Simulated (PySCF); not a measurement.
Choosing a molecule for a target property.

Species are written as SMILES; each is one conformer at its optimised geometry, gas phase, non-relativistic unless stated; the electronic structure was computed with PySCF and density fitting.

Dipoles, sizes and rotational constants follow the conformer. The torsions of the flexible species, by atom-mapped SMILES:
- `[N:1]#[C:2][CH2:3][C@@H:4]1[CH2:5][C@@H:6]1[SiH2:7][PH2:8]`: C2–C3–C4–C5 -90°, C5–C6–Si7–P8 -127°, H–P8–Si7–C6 -69°, H–P8–Si7–C6 -162°
- `[CH2:1]=[CH:2][CH2:3][C:4]#[N:5]`: C1–C2–C3–C4 -118°
- `[CH3:1][C:2](=[O:3])[c:4]1[n:5][cH:6][cH:7][cH:8][p:9]1`: C1–C2–C4–N5 0°
- `[CH3:1][N:2]([CH3:3])[c:4]1[cH:5][o:6][cH:7][p:8]1`: C1–N2–C4–C5 -18°
- `[CH:1]#[C:2][Si@@:3]([NH2:4])([PH2:5])[C:6](=[CH2:7])[CH3:8]`: C2–Si3–C6–C7 140°, H–N4–Si3–C2 81°, H–N4–Si3–C2 -59°, H–P5–Si3–C2 136°, H–P5–Si3–C2 43°
- `[CH2:1]=[C:2]([C:3]#[N:4])[CH2:5][Si@@H:6]([CH3:7])[PH2:8]`: C1–C2–C5–Si6 93°, C2–C5–Si6–C7 -171°, H–P8–Si6–C5 85°, H–P8–Si6–C5 178°

The conformers of `CC1=NN([SiH3])CC1` aren't listed.

Problem. Wanted: electronic spatial extent ⟨r²⟩ about the centre of nuclear charge below 1200 bohr² (wB97X-D/def2-SVPD) and HOMO–LUMO gap above 10 eV (wB97X-D/def2-SVPD), at GFN2-xTB geometries. Which candidate meets both?
A. `CC(=O)c1ncccp1`
B. `C=CCC#N`
C. `N#CC[C@@H]1C[C@@H]1[SiH2]P`
D. `CN(C)c1cocp1`

Solution. B. Computed values:
| species | electronic spatial extent ⟨r²⟩ about the centre of nuclear charge | HOMO–LUMO gap |
| --- | --- | --- |
| C=CCC#N | 476 bohr² | 11.61 eV |
| CN(C)c1cocp1 | 1137 bohr² | 8.54 eV |
| CC(=O)c1ncccp1 | 1319 bohr² | 8.03 eV |
| N#CC[C@@H]1C[C@@H]1[SiH2]P | 1767 bohr² | 11.20 eV |

Problem. Wanted: dipole moment between 1.6 D and 4.3 D (wB97X-D/def2-SVPD) and lowest triplet excitation (Tamm–Dancoff) below 4.5 eV (TDA wB97X-D/def2-SVPD), at GFN2-xTB geometries. Which candidate meets both?
A. `N#CC[C@@H]1C[C@@H]1[SiH2]P`
B. `CN(C)c1cocp1`
C. `C=CCC#N`
D. `C#C[Si@@](N)(P)C(=C)C`

Solution. B. Computed values:
| species | dipole moment | lowest triplet excitation (Tamm–Dancoff) |
| --- | --- | --- |
| C#C[Si@@](N)(P)C(=C)C | 1.21 D | 4.34 eV |
| CN(C)c1cocp1 | 1.95 D | 3.30 eV |
| C=CCC#N | 4.01 D | 4.65 eV |
| N#CC[C@@H]1C[C@@H]1[SiH2]P | 4.61 D | 5.89 eV |

Problem. Wanted: static isotropic polarisability between 100 au and 117 au (wB97X-D/def2-SVPD) and lowest singlet excitation above 6.3 eV (TDDFT wB97X-D/def2-SVPD), at GFN2-xTB geometries. Which candidate meets both?
A. `N1N([SiH3])CCC=1C`
B. `C#C[Si@@](N)(P)C(=C)C`
C. `CC(=O)c1ncccp1`
D. `N#CC[C@@H]1C[C@@H]1[SiH2]P`
E. `C=C(C#N)C[Si@@H](C)P`
F. `CN(C)C1=COC=P1`
G. `C=CCC#N`

Solution. D. Computed values:
```
                   species  static isotropic polarisability  lowest singlet excitation
                   C=CCC#N                          51.4 au                    7.63 eV
         N1N([SiH3])CCC=1C                          89.0 au                    5.46 eV
            CN(C)C1=COC=P1                          93.8 au                    4.47 eV
            CC(=O)c1ncccp1                         102.3 au                    3.16 eV
N#CC[C@@H]1C[C@@H]1[SiH2]P                         112.1 au                    6.58 eV
      C=C(C#N)C[Si@@H](C)P                         115.4 au                    5.87 eV
     C#C[Si@@](N)(P)C(=C)C                         118.2 au                    6.05 eV
```

Run times: 7 timed runs behind this (TDDFT wB97X-D/def2-SVPD; inputs of 10 to 18 atoms) needed 9.2 s to 3.8 min of wall time each (median 2.1 min), on one thread of various Arm Neoverse and Intel Xeon processors (where recorded). Some hosts were shared with other jobs, which can slow a run.
